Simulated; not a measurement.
## A substitution series on C: H to F

On one C centre that keeps Br, n of the H ligands are replaced by F. The vertical ionisation energy y in eV at CCSD(T)/def2-TZVPP. Shapes, held fixed at every level: PBE0-D4/def2-TZVP. Programs: an electronic-structure code.

| molecule | n | y (eV) |
| --- | --- | --- |
| CH3Br | 0 | 10.58 |
| CH2BrF | 1 | 10.94 |
| CHBrF2 | 2 | ? |
| CBrF3 | 3 | 11.87 |

Q: Fit y = c + s·n to the known rows and predict CHBrF2.

A: 
1. Means of the 3 rows: n = 1.33333, y = 11.130.
2. Σ(Δn)² = 4.6667, Σ(Δn·Δy) = 2.03, so the slope is 2.03/4.6667 = 0.435.
3. Intercept: 11.130 − (0.435) × 1.33333 = 10.550. The largest residual of the fit is 0.045.
4. CHBrF2: 10.550 + (0.435) × 2 = 11.42 eV.

The run gave 11.48 eV, so the prediction is off by -0.06 eV, about the scatter of the fit. The steps per swap are +0.36, +0.54, +0.39 eV. Other levels give for CHBrF2: wB97M-V/def2-TZVPP 11.47; B2PLYP/def2-TZVPP 11.49 eV. Cations run unrestricted. Relativity is left out for Br unless named. Correlated rows may include outer-core shells of Br, which these sets cover unevenly.

Time and hardware: 12 timed runs behind this (inputs of 5 atoms) needed 1.6 to 18 s of wall time each (median 5.1 s), on 2 to 4 threads of Arm Neoverse V1 or Arm Neoverse V2 (where recorded). Some hosts were shared with other jobs. The program was a development build.
